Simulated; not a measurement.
thallium atom (Tl), doublet (core potentials on Tl). Base run: PBE/def2-SV(P).

Here is a job for the program.
Input:
```yaml
crystal:
  periodic: [false, false, false]
  atoms:
    - {symbol: Tl, position_ang: [0.00000000, 0.00000000, 0.00000000]}
basis:
  gaussian:
    orbitals: def2-SV_P_.json
hamiltonian:
  xc: pbe
magnetization: {spin_polarized: true, initial_magnetization: 1}
```
The basis file holds def2-SV(P) in the JSON format of the Basis Set Exchange.

The base run was repeated with changes; each row names its change, and settings that it needs were set with it.

```json
[
 {"change": "base", "ΔE vs base (kcal/mol)": "0.000", "<S^2>": "0.751"},
 {"change": "charge = 1; multiplicity = 1", "ΔE vs base (kcal/mol)": "?", "<S^2>": "0.000"},
 {"change": "charge = 0; multiplicity = 6", "ΔE vs base (kcal/mol)": "477.6", "<S^2>": "8.751"},
 {"change": "charge = 0; multiplicity = 4", "ΔE vs base (kcal/mol)": "143.4", "<S^2>": "3.752"},
 {"change": "charge = 1; multiplicity = 3; reference = restricted open-shell", "ΔE vs base (kcal/mol)": "296.3", "<S^2>": "2.000"},
 {"change": "reference = restricted open-shell", "ΔE vs base (kcal/mol)": "0.228", "<S^2>": "0.750"},
 {"change": "charge = 2; multiplicity = 2", "ΔE vs base (kcal/mol)": "?", "<S^2>": "0.750"},
 {"change": "charge = -1; multiplicity = 1", "ΔE vs base (kcal/mol)": "?", "<S^2>": "0.000"},
 {"change": "charge = 1; multiplicity = 3", "ΔE vs base (kcal/mol)": "295.9", "<S^2>": "2.001"},
 {"change": "charge = 0; multiplicity = 6; reference = restricted open-shell", "ΔE vs base (kcal/mol)": "478.0", "<S^2>": "8.750"}
]
```

Question: Some entries are withheld; supply them.

Answer: 
- charge = 1; multiplicity = 1, ΔE vs base (kcal/mol): 124.7
- charge = 2; multiplicity = 2, ΔE vs base (kcal/mol): 597.4
- charge = -1; multiplicity = 1, ΔE vs base (kcal/mol): 16.68

All states are at the same geometry, so the differences are vertical. Another spin state of an ion may lie lower. Anions depend strongly on diffuse functions, and one that lies above the neutral species isn't bound at this level. A row whose <S^2> is well above S(S+1) is a mixture of spin states.
